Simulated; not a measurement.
Removal energies from the plutonium ion Pu10+, [Hg] 6p4, by Delta-SCF beside the eigenvalue of the level emptied. Method: scalar-relativistic Kohn-Sham, r2SCAN, spin-polarised, spherical densities, finite nucleus; meta-GGA in the generalised Kohn-Sham scheme; Fermi nuclear charge, rms radius of each element as measured or else 0.836 A^(1/3) + 0.57 fm; computed with a radial shooting solver on a logarithmic mesh with Libxc functionals. Open shells are filled with parallel spins first.

[
 {"removed from": "6p", "final configuration": "[Hg] 6p3", "Delta-SCF (eV)": "156.31", "-eigenvalue (eV)": "149.66"},
 {"removed from": "6s", "final configuration": "[Xe] 4f14 5d10 6s1 6p4", "Delta-SCF (eV)": "193.79", "-eigenvalue (eV)": "186.21"},
 {"removed from": "5d", "final configuration": "[Xe] 4f14 5d9 6s2 6p4", "Delta-SCF (eV)": "275.41", "-eigenvalue (eV)": "263.57"},
 {"removed from": "5p", "final configuration": "[Kr] 4d10 4f14 5s2 5p5 5d10 6s2 6p4", "Delta-SCF (eV)": "398.87", "-eigenvalue (eV)": "386.02"}
]

Timing: 5 timed runs behind this took 0.22 to 0.27 s of wall time each (median 0.23 s), on one thread (processor not recorded).
